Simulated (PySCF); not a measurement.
Isomers of C6H11PS, mass 146.032 u with the commonest isotopes. Level of theory: PBE0/pcSseg-1 in PySCF (dipole) on a GFN2-xTB geometry, gas phase. One conformer each, none proved a minimum here; rigid rotors.

Question: Order these by out-of-plane moment Σ m c² = (Ia + Ib − Ic)/2, smallest first.
A. `[CH3:1][S:2][CH2:3][P:4]=[C:5]=[C:6]([CH3:7])[CH3:8]` with C1–S2–C3–P4 65°, S2–C3–P4–C5 173°
B. `[CH2:1]=[CH:2][P:3]1[CH2:4][CH2:5][S:6][CH2:7][CH2:8]1` with C1–C2–P3–C4 -133°, C2–P3–C4–C5 166°, P3–C4–C5–S6 -72°, C4–C5–S6–C7 63°, C5–S6–C7–C8 -63°
C. `[CH3:1][C:2]1=[CH:3][CH2:4][P@:5]([CH3:6])(=[S:7])[CH2:8]1` with C2–C3–C4–P5 -17°, C3–C4–P5–C6 -83°, C4–P5–C8–C2 -22°, C1–C2–C8–P5 -164°
D. `[CH2:1]=[C:2]([CH3:3])[PH:4](=[S:5])[C:6](=[CH2:7])[CH3:8]` with C1–C2–P4–S5 13°, C2–P4–C6–C7 39°
E. `[S:1]=[PH:2]([CH:3]1[CH2:4][CH2:5]1)[CH:6]1[CH2:7][CH2:8]1` with S1–P2–C3–C4 34°, S1–P2–C6–C7 -46°
F. `[CH3:1][CH2:2][C@@H:3]([CH3:4])[P:5]1(=[S:6])[CH:7]=[CH:8]1` with C1–C2–C3–C4 -178°, C2–C3–P5–S6 -53°
G. `[CH2:1]=[C:2]([CH3:3])[P@H:4](=[S:5])[CH:6]1[CH2:7][CH2:8]1` with C1–C2–P4–S5 5°, C2–P4–C6–C7 88°
H. `[CH3:1][C:2]#[C:3][P@H:4](=[S:5])[CH:6]([CH3:7])[CH3:8]` with C3–P4–C6–C7 -169°

Answer: B (44.36 u·Å²), A (49.67 u·Å²), G (55.18 u·Å²), H (59.16 u·Å²), E (60.98 u·Å²), D (65.83 u·Å²), C (85.42 u·Å²), F (139.56 u·Å²).

Question: Order these by dipole moment, smallest first.
A. `[CH3:1][CH2:2][C@@H:3]([CH3:4])[P:5]1(=[S:6])[CH:7]=[CH:8]1` with C1–C2–C3–C4 -178°, C2–C3–P5–S6 -53°
B. `[CH3:1][C:2]#[C:3][P@H:4](=[S:5])[CH:6]([CH3:7])[CH3:8]` with C3–P4–C6–C7 -169°
C. `[CH3:1][C:2]1=[CH:3][CH2:4][P@:5]([CH3:6])(=[S:7])[CH2:8]1` with C2–C3–C4–P5 -17°, C3–C4–P5–C6 -83°, C4–P5–C8–C2 -22°, C1–C2–C8–P5 -164°
D. `[CH3:1][S:2][CH2:3][P:4]=[C:5]=[C:6]([CH3:7])[CH3:8]` with C1–S2–C3–P4 65°, S2–C3–P4–C5 173°
E. `[CH2:1]=[CH:2][P:3]1[CH2:4][CH2:5][S:6][CH2:7][CH2:8]1` with C1–C2–P3–C4 -133°, C2–P3–C4–C5 166°, P3–C4–C5–S6 -72°, C4–C5–S6–C7 63°, C5–S6–C7–C8 -63°
F. `[CH2:1]=[C:2]([CH3:3])[PH:4](=[S:5])[C:6](=[CH2:7])[CH3:8]` with C1–C2–P4–S5 13°, C2–P4–C6–C7 39°

Answer: E (1.05 D), D (2.83 D), A (4.32 D), F (4.66 D), B (4.87 D), C (5.08 D).

Question: Order these by radius of gyration √(Σ m r²/M), smallest first.
A. `[CH3:1][CH2:2][C@@H:3]([CH3:4])[P:5]1(=[S:6])[CH:7]=[CH:8]1` with C1–C2–C3–C4 -178°, C2–C3–P5–S6 -53°
B. `[S:1]=[PH:2]([CH:3]1[CH2:4][CH2:5]1)[CH:6]1[CH2:7][CH2:8]1` with S1–P2–C3–C4 34°, S1–P2–C6–C7 -46°
C. `[CH3:1][S:2][CH2:3][P:4]=[C:5]=[C:6]([CH3:7])[CH3:8]` with C1–S2–C3–P4 65°, S2–C3–P4–C5 173°
D. `[CH3:1][C:2]#[C:3][P@H:4](=[S:5])[CH:6]([CH3:7])[CH3:8]` with C3–P4–C6–C7 -169°
E. `[CH2:1]=[C:2]([CH3:3])[PH:4](=[S:5])[C:6](=[CH2:7])[CH3:8]` with C1–C2–P4–S5 13°, C2–P4–C6–C7 39°
F. `[CH3:1][C:2]1=[CH:3][CH2:4][P@:5]([CH3:6])(=[S:7])[CH2:8]1` with C2–C3–C4–P5 -17°, C3–C4–P5–C6 -83°, C4–P5–C8–C2 -22°, C1–C2–C8–P5 -164°

Answer: A (2.019 Å), B (2.057 Å), E (2.092 Å), F (2.115 Å), D (2.321 Å), C (2.677 Å).

```json
{"SMILES": "CC[C@@H](C)P1(=S)C=C1", "point group": "C1", "Ia (u·Å²)": "310.86", "Ib (u·Å²)": "424.10", "Ic (u·Å²)": "455.84", "κ": "-0.68", "μa (D)": "1.67", "μb (D)": "3.98", "μc (D)": "0.09"}
{"SMILES": "CSCP=C=C(C)C", "point group": "C1", "Ia (u·Å²)": "137.52", "Ib (u·Å²)": "958.39", "Ic (u·Å²)": "996.57", "κ": "-0.99", "μa (D)": "2.32", "μb (D)": "1.02", "μc (D)": "1.27"}
{"SMILES": "CC1=CC[P@](C)(=S)C1", "point group": "C1", "Ia (u·Å²)": "181.64", "Ib (u·Å²)": "557.17", "Ic (u·Å²)": "567.97", "κ": "-0.98", "μa (D)": "4.67", "μb (D)": "1.41", "μc (D)": "1.43"}
{"SMILES": "CC#C[P@H](=S)C(C)C", "point group": "C1", "Ia (u·Å²)": "263.83", "Ib (u·Å²)": "582.04", "Ic (u·Å²)": "727.56", "κ": "-0.72", "μa (D)": "2.54", "μb (D)": "4.01", "μc (D)": "1.08"}
{"SMILES": "C=CP1CCSCC1", "point group": "C1", "Ia (u·Å²)": "178.06", "Ib (u·Å²)": "528.01", "Ic (u·Å²)": "617.37", "κ": "-0.86", "μa (D)": "1.03", "μb (D)": "0.11", "μc (D)": "0.16"}
{"SMILES": "C=C(C)[PH](=S)C(=C)C", "point group": "C1", "Ia (u·Å²)": "323.42", "Ib (u·Å²)": "381.70", "Ic (u·Å²)": "573.45", "κ": "0.30", "μa (D)": "0.94", "μb (D)": "4.54", "μc (D)": "0.53"}
{"SMILES": "C=C(C)[P@H](=S)C1CC1", "point group": "C1", "Ia (u·Å²)": "283.31", "Ib (u·Å²)": "403.20", "Ic (u·Å²)": "576.15", "κ": "-0.17", "μa (D)": "1.62", "μb (D)": "4.26", "μc (D)": "0.31"}
{"SMILES": "S=[PH](C1CC1)C1CC1", "point group": "near Cs", "Ia (u·Å²)": "233.77", "Ib (u·Å²)": "445.25", "Ic (u·Å²)": "557.05", "κ": "-0.64", "μa (D)": "0.06", "μb (D)": "4.01", "μc (D)": "1.35"}
```

Run times: 8 timed runs behind this (PBE0/pcSseg-1 NMR shielding; inputs of 19 atoms) took 34 s to 1.8 min of wall time each (median 48 s), on one thread of Arm Neoverse V1 (where recorded). Some hosts were shared, so the times are rough.
